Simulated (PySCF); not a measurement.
Al(Cl)(Me)(SiH3) (CH₆AlClSi), SMILES [Cl][Al]([CH3])[SiH3]. Heavy atoms are numbered as in [Al:1]([Cl:2])([CH3:3])[SiH3:7]. Hydrogens are named by the atom that carries them.

Geometry: r2SCAN-D4/def2-SVP.

These are B3LYP/def2-TZVP (PySCF) values and carry that method's errors.

ESP charges are fitted to the potential on shells at 1.4 to 2.0 van der Waals radii. Atomic charges (e), one atom of each kind:

```tsv
atom	Mulliken	meta-Löwdin	IAO	ESP fit	Löwdin
Al1	0.56	0.71	0.84	___	-0.19
Cl2	-0.27	-0.34	-0.36	___	0.26
C3 (CH3)	-0.54	-0.64	-0.81	-0.62	-0.50
H on C3	0.14	0.13	0.16	0.13	0.14
Si7 (SiH3)	-0.01	0.12	0.17	___	0.10
H on Si7	-0.05	-0.08	-0.11	-0.02	-0.03
```

**Question.** What belongs in the gaps? (An estimate is asked for; the answer gives what the named calculation found.)

**Answer.** 
- Al1, ESP fit: 0.73
- Cl2, ESP fit: -0.32
- Si7 (SiH3), ESP fit: -0.13
